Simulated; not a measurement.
Saddle point of CH$_{5}$AlOS, closed shell (CH₅AlOS ([CH3][Al]([OH])[SH]) → AlHSO ([OH][Al][S]) + CH₄; bonds formed: C2–H4; bonds broken: Al1–C2, S3–H4), PBE0-D4/def2-TZVP structure:

Al1  (-0.480, -0.522, -0.633)
C2  (0.522, 0.503, 0.890)
S3  (-1.262, -2.044, 0.518)
H4  (-0.228, -0.672, 1.074)
O5  (-0.220, 0.312, -2.072)
H6  (0.669, 0.403, 1.969)
H7  (0.051, 1.479, 0.734)
H8  (1.521, 0.489, 0.441)
H9  (-0.572, 0.052, -2.922)
(Å)

Energies are electronic, without zero-point energy. Barriers and step energies count from the start structure reached by relaxing down the imaginary mode; all methods use the PBE0-D4 structures, on which another method's saddle can fall below an end. Program: an electronic-structure code. Basis: def2-TZVPP, with def2-QZVPP for the basis limit. Cores are frozen in the correlated methods. B3LYP uses VWN-RPA correlation. Extrapolation: Hartree–Fock as exp(−7.88 √X), correlation as X^−2.97.

```json
{"method": "SPW92", "barrier (eV)": "1.548", "step energy (eV)": "1.148"}
{"method": "PBE-D4", "barrier (eV)": "1.737", "step energy (eV)": "1.035"}
{"method": "BLYP-D4", "barrier (eV)": "1.905", "step energy (eV)": "0.962"}
{"method": "r2SCAN-D4", "barrier (eV)": "1.831", "step energy (eV)": "1.102"}
{"method": "B97M-V", "barrier (eV)": "1.967", "step energy (eV)": "1.072"}
{"method": "PBE0-D4", "barrier (eV)": "1.920", "step energy (eV)": "1.136"}
{"method": "B3LYP-D4", "barrier (eV)": "2.041", "step energy (eV)": "1.060"}
{"method": "r2SCAN0-D4", "barrier (eV)": "?", "step energy (eV)": "1.161"}
{"method": "BHLYP-D4", "barrier (eV)": "2.267", "step energy (eV)": "1.159"}
{"method": "CAM-B3LYP-D4", "barrier (eV)": "2.152", "step energy (eV)": "1.177"}
{"method": "wB97X-V", "barrier (eV)": "2.170", "step energy (eV)": "1.230"}
{"method": "wB97M-V", "barrier (eV)": "?", "step energy (eV)": "1.153"}
{"method": "B2PLYP", "barrier (eV)": "2.075", "step energy (eV)": "1.084"}
{"method": "PBE-QIDH", "barrier (eV)": "2.046", "step energy (eV)": "1.181"}
{"method": "RPA on PBE", "barrier (eV)": "2.148", "step energy (eV)": "1.109"}
{"method": "HF", "barrier (eV)": "2.691", "step energy (eV)": "1.192"}
{"method": "MP2", "barrier (eV)": "?", "step energy (eV)": "1.105"}
{"method": "CCSD", "barrier (eV)": "2.264", "step energy (eV)": "1.175"}
{"method": "CCSD(T)", "barrier (eV)": "2.140", "step energy (eV)": "1.132"}
```

(1) Fill in the withheld barriers. (An estimate is asked for; the value comes from the calculation.)

No T1 diagnostic of these runs exceeds 0.016. The start structure is not quite a true minimum (one mode of 33i cm⁻¹). The end structure is not quite a true minimum (one mode of 40i cm⁻¹).

Answers

(1) Computed: wB97M-V 2.111; r2SCAN0-D4 1.968; MP2 2.035 eV. Each is the energy of the saddle less that of the start structure, by the same method.

For comparison, the barrier by CCSD(T) at an estimated basis limit (MP2 extrapolated from triple and quadruple zeta, plus CCSD(T) − MP2 in triple zeta) is 2.090 eV.

Labels in which every atom is bracketed show which atoms are joined, not bond orders.

For scale, one of the runs: CCSD(T)/def2-TZVPP, 216 basis functions, launched by `dft run in.yaml --threads 4 --pin off --events-out ev --progress --plain --max-ram 9574MiB`. The run took 52 s on 4 CPU threads of an Arm Neoverse V1 (shared host), with 3 GiB of host memory at its peak.
